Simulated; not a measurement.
The niobium ion Nb2+, configuration [Kr] 4d3. Calculated with a radial shooting solver on a logarithmic mesh with Libxc functionals: scalar-relativistic Kohn-Sham, SOGGA, spin-polarised, spherical densities, finite nucleus; open shells are filled with parallel spins first (spin-orbit coupling, left out, can overturn this in heavy ions); Fermi nuclear charge, rms radius 4.324 fm.

Local quantities along the radius. ELF = 1/(1 + alpha^2) is the electron localisation function; alpha = (tau - tau_W)/tau_unif compares the Pauli kinetic energy density with that of the uniform gas (summed over spins); 4 pi r^2 rho is in e/bohr. tau is taken from the large components.

r (bohr)    ELF    alpha  4 pi r^2 rho
0.002759  0.999  0.02269         4.573
0.003621  0.999  0.02453         7.160
0.004753  0.999  0.02755         10.96
0.006239  0.999  0.03243         16.31
0.008189  0.998  0.04046         23.37
0.01075   0.997  0.05435         31.87
0.01411   0.994  0.08010         40.80
0.01852   0.983   0.1323         48.18
0.02431   0.942   0.2491         51.64
0.0319    0.785   0.5239         49.96
0.04188   0.465    1.073         45.37
0.05497   0.306    1.506         43.89
0.07215   0.444    1.118         50.43
0.09546   0.706   0.6452         61.10
0.1253    0.767   0.5510         62.31
0.1645    0.546   0.9125         49.93
0.2159    0.279    1.606         39.28
0.2834    0.491    1.019         43.37
0.3719    0.757   0.5664         47.59
0.4882    0.729   0.6094         34.89
0.6408    0.334    1.411         17.08
0.8411    0.242    1.768         10.51
1.104     0.714   0.6326         10.30
1.449     0.758   0.5658         7.543
1.902     0.513   0.9752         3.518
2.497     0.209    1.946         1.164
3.277     0.060    3.963        0.2931
4.302     0.010    10.16       0.05005
5.646     0.001    43.06      0.004233

On this mesh the ELF has minima near r = 0.055, 0.22, 0.73 bohr, which separate the shells, and maxima near 0.13 (0.77), 0.43 (0.78), 1.3 (0.78).

The run behind this took 0.2 s (wall time) on one thread (processor not recorded).
